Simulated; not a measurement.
Reactions of C2H7ClSi, SMILES `[SiH3]CCCl`.

Program: an electronic-structure code. Geometries: PBE0-D4/def2-TZVP. ΔE: electronic, gas phase. CCSD(T)/CBS adds triple-zeta CCSD(T) − MP2 to the extrapolated MP2 energy (def2 sets, frozen cores). This one scheme is used for every species, atoms too. For atomizations the MP2-based limit and the directly extrapolated one differ by several kJ/mol either way, and by 10 to 25 for some Ge, Se and Sn compounds, so smaller differences from it don't rank the levels. Functionals use def2-TZVPP. B3LYP here is the variant with VWN-RPA as its local correlation; programs differ in this. Open shells (•) are unrestricted, without spin–orbit coupling. Spin–orbit coupling would lower the free atoms: a little for C, Cl, Si. def2 core potentials past Kr. For I, Se outer-core shells are correlated without core-valence functions, so the limit isn't a true one: a few kJ/mol of doubt a bond, and 10 to 20 or more in all where bonds break to atoms. Scalar relativity is left out up to krypton. One conformer a species, not always the lowest.

```json
{"reaction": "`[SiH3]CCCl` → `C[SiH2]CCl`", "B3LYP-D4 (kJ/mol)": "-36", "PBE-D4 (kJ/mol)": "-36"}
{"reaction": "`[SiH3]CCCl` + H–F → `FCCl` + `C[SiH3]`", "B3LYP-D4 (kJ/mol)": "31", "PBE-D4 (kJ/mol)": "33"}
{"reaction": "`[SiH3]CCCl` + `OB(F)O[SiH3]` → `FB(O[SiH3])O[SiH3]` + `CCCl`", "B3LYP-D4 (kJ/mol)": "-96", "PBE-D4 (kJ/mol)": "-79"}
{"reaction": "`[SiH3]CCCl` → 2 C• + Cl• + 7 H• + Si•", "B3LYP-D4 (kJ/mol)": "3761", "PBE-D4 (kJ/mol)": "3797"}
{"reaction": "`[SiH3]CCCl` + H₂S → `[SiH3]CCS` + HCl", "B3LYP-D4 (kJ/mol)": "-5", "PBE-D4 (kJ/mol)": "-7"}
{"reaction": "`[SiH3]CCCl` + `[SiH3][SeH]` → `[SiH3]C[Se][SiH3]` + `CCl`", "B3LYP-D4 (kJ/mol)": "7", "PBE-D4 (kJ/mol)": "8"}
{"reaction": "`[SiH3]CCCl` + `N[SiH2]F` → `F[SiH2]N[SiH3]` + `CCCl`", "B3LYP-D4 (kJ/mol)": "-62", "PBE-D4 (kJ/mol)": "-52"}
{"reaction": "`[SiH3]CCCl` → `CC([SiH3])Cl`", "B3LYP-D4 (kJ/mol)": "4", "PBE-D4 (kJ/mol)": "4"}
{"reaction": "`[SiH3]CCCl` → `CCCl` + `[SiH2]`", "B3LYP-D4 (kJ/mol)": "221", "PBE-D4 (kJ/mol)": "231"}
{"reaction": "`[SiH3]CCCl` + HI → `ClCI` + `C[SiH3]`", "B3LYP-D4 (kJ/mol)": "14", "PBE-D4 (kJ/mol)": "12"}
```

(1) Give the CCSD(T)/CBS values in the same order. (Estimate.)

Largest T1 diagnostic: 0.014, for `[SiH2]`.

## Answers

(1) The calculation gave: -36, 48, -94, 3769, -7, 8, -61, 3, 227, 13 kJ/mol.

Wall-clock times of runs on species here (2 to 12 atoms): PBE-D4/def2-TZVPP single point (20 runs), 0.2 to 5.5 s each on 2 to 4 threads; B3LYP-D4/def2-TZVPP single point (20 runs), 0.25 to 10 s each on 2 to 4 threads; CCSD(T)/def2-TZVPP single point (20 runs), 0.25 s to 4.7 min each on 2 to 4 threads, plus one NVIDIA H100 GPU for one of the runs; PBE0-D4/def2-TZVP vibrational analysis (19 runs), 0.9 s to 4.4 min each on 2 to 4 threads, plus one NVIDIA H100 GPU for one of the runs. They ran on various AMD EPYC, Arm Neoverse and Intel Xeon processors (where recorded). Some hosts and some GPUs were shared, so the times are rough. The program was a development build.
